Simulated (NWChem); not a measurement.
System: C2H7N2, doublet; SMILES C([NH])CN

Here is an NWChem input.

```
start job
memory heap 200 mb stack 900 mb global 1100 mb
geometry units angstroms noautosym nocenter noautoz
  N     -0.111442     1.966231     0.114126
  C      0.469582     0.667946     0.000085
  C     -0.494547    -0.513637     0.079919
  N      0.217056    -1.763637    -0.087011
  H     -1.012940     1.933322    -0.386923
  H      1.267956     0.558206     0.758178
  H      0.994227     0.600941    -0.979194
  H     -1.227767    -0.417265    -0.740759
  H     -1.074961    -0.429306     1.024487
  H      0.814560    -1.940362     0.718962
  H     -0.433839    -2.544007    -0.132242
end
basis spherical
  * library iglo-iii
end
dft
  odft
  mult 2
  xc pbe0
  iterations 150
  semidirect filesize 400000000
end
property
  hyperfine
end
task dft property
```

All runs use the structure optimised with PBE0/def2-SVP, spin-unrestricted. No stability test was run on the SCF state.

Fermi-contact couplings, non-relativistic, static geometry.

Atoms are numbered as in the input.

Q: Give the results of this calculation. (PBE0/IGLO-III, spin-unrestricted, contact and dipolar terms.) Quantities: A(iso) 14N atom 1 (MHz); A(iso) 13C atom 2 (MHz); A(iso) 13C atom 3 (MHz); A(iso) 1H atom 5 (MHz); A(iso) 1H atom 6 (MHz); A(iso) 1H atom 7 (MHz); <S²>.

A: 
```yaml
A(iso) 14N atom 1 (MHz): 28.4
A(iso) 13C atom 2 (MHz): -34.5
A(iso) 13C atom 3 (MHz): 29.3
A(iso) 1H atom 5 (MHz): -53.2
A(iso) 1H atom 6 (MHz): 24.6
A(iso) 1H atom 7 (MHz): 180
"<S²>": 0.754
```
